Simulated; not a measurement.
# A barrier at the coupled-cluster level

Start structure (C2H6AlClO, closed shell), relaxed at PBE0-D4/def2-TZVP:

```tsv
atom	x (Å)	y (Å)	z (Å)
Al1	-0.3310	0.3840	1.0145
C2	1.4576	-0.3438	1.1470
O3	-1.2345	0.4287	-0.3993
C4	-1.0516	0.0318	-1.7252
H5	-0.0712	-0.4306	-1.8985
Cl6	-1.2774	1.1921	2.6995
H7	2.1609	0.4238	1.4827
H8	1.4922	-1.1488	1.8867
H9	1.8166	-0.7404	0.1946
H10	-1.8215	-0.6926	-2.0100
H11	-1.1400	0.8958	-2.3917
```

The step: C₂H₆AlClO ([CH3][O][Al]([CH3])[Cl]) → CH₂O ([CH2][O]) + AlCl + CH₄; bonds formed: C2–H5; bonds broken: Al1–C2, Al1–O3, C4–H5. Basis: def2-TZVPP and def2-QZVPP; cores frozen in the correlated methods. Extrapolation: Hartree–Fock as exp(−7.88 √X), correlation as X^−2.97. Energies below are by CCSD(T) at an estimated basis limit (MP2 extrapolated from triple and quadruple zeta, plus CCSD(T) − MP2 in triple zeta).

Problem. What are the electronic barrier and the energy of the step, from the start structure to the end structure? (Judge from chemistry; the value comes from the calculation.)

Solution. Computed: Barrier 3.991 eV; step energy 2.688 eV (uphill); reverse barrier, their difference, 1.303 eV. Barrier and step energy count from the start structure, the reverse barrier from the end structure.

The saddle point: One imaginary mode of 977i cm⁻¹.
```tsv
pair	start (Å)	saddle (Å)	end (Å)
C2–H5	3.41	1.27	1.09
Al1–C2	1.94	2.37	4.04
Al1–O3	1.68	1.81	2.41
C4–H5	1.10	1.56	3.19
```

Zero-point energy (harmonic, PBE0-D4): ZPE is 2.160 eV at the start and 2.023 eV at the saddle, so the barrier goes from 3.991 to 3.854 eV.

The T1 diagnostic stays at or below 0.018. The restricted Hartree–Fock reference is unstable towards an unrestricted one at one or more of these structures. The program raised a doubt about the electronic state. A large double-excitation amplitude points to some diradical character; no triplet was computed.

Labels in which every atom is bracketed show which atoms are joined, not bond orders.

For scale, one of the runs: CCSD(T)/def2-TZVPP, 261 basis functions, launched by `dft run in.yaml --threads 8 --pin off --events-out ev --progress --plain --max-ram 19148MiB`. Hardware: 8 CPU threads of an Intel Xeon 6975P-C, shared host. Wall time 47 s; peak host memory 6.8 GiB.
